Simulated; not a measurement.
Se I, configuration [Ar] 3d10 4s2 4p4.

Method: scalar-relativistic Kohn-Sham, PBE, spin-polarised, spherical densities, finite nucleus; open shells are filled with parallel spins first; Fermi nuclear charge, rms radius 4.14 fm; computed with a radial shooting solver on a logarithmic mesh with Libxc functionals.

Energy parts (eV):
total: -66122.947
kinetic: 67472.754
electron-nucleus: -159409.349
Hartree: 28203.769
exchange-correlation: -2390.120

Orbitals (lengths in bohr, moments of r in powers of bohr):
[
 {"orbital": "1s up", "occ.": "1", "eigenvalue (eV)": "-12504.83", "<r^2>": "0.002616"},
 {"orbital": "1s down", "occ.": "1", "eigenvalue (eV)": "-12504.74", "<r^2>": "0.002616"},
 {"orbital": "2s up", "occ.": "1", "eigenvalue (eV)": "-1607.056", "<r^2>": "0.04527"},
 {"orbital": "2s down", "occ.": "1", "eigenvalue (eV)": "-1607.008", "<r^2>": "0.04527"},
 {"orbital": "2p up", "occ.": "3", "eigenvalue (eV)": "-1413.512", "<r^2>": "0.03586"},
 {"orbital": "2p down", "occ.": "3", "eigenvalue (eV)": "-1413.424", "<r^2>": "0.03586"},
 {"orbital": "3s up", "occ.": "1", "eigenvalue (eV)": "-213.4312", "<r^2>": "0.3795"},
 {"orbital": "3s down", "occ.": "1", "eigenvalue (eV)": "-213.3072", "<r^2>": "0.3793"},
 {"orbital": "3p up", "occ.": "3", "eigenvalue (eV)": "-152.9096", "<r^2>": "0.4081"},
 {"orbital": "3p down", "occ.": "3", "eigenvalue (eV)": "-152.7694", "<r^2>": "0.4076"},
 {"orbital": "3d up", "occ.": "5", "eigenvalue (eV)": "-53.0824", "<r^2>": "0.5000"},
 {"orbital": "3d down", "occ.": "5", "eigenvalue (eV)": "-52.8867", "<r^2>": "0.4956"},
 {"orbital": "4s up", "occ.": "1", "eigenvalue (eV)": "-17.9060", "<r^2>": "3.704"},
 {"orbital": "4s down", "occ.": "1", "eigenvalue (eV)": "-16.3543", "<r^2>": "3.714"},
 {"orbital": "4p up", "occ.": "3", "eigenvalue (eV)": "-7.1171", "<r^2>": "6.108"},
 {"orbital": "4p down", "occ.": "1", "eigenvalue (eV)": "-5.6047", "<r^2>": "6.557"}
]

The highest occupied level is 4p down at -5.605 eV. Spin moment in Bohr magnetons: 2. Summed over all electrons, <r^2> = 40.79 bohr^2, which gives a Langevin (diamagnetic) susceptibility term of -32.3 x 10^-6 cm^3/mol.

The run behind this took 0.18 s (wall time) on one thread (processor not recorded).
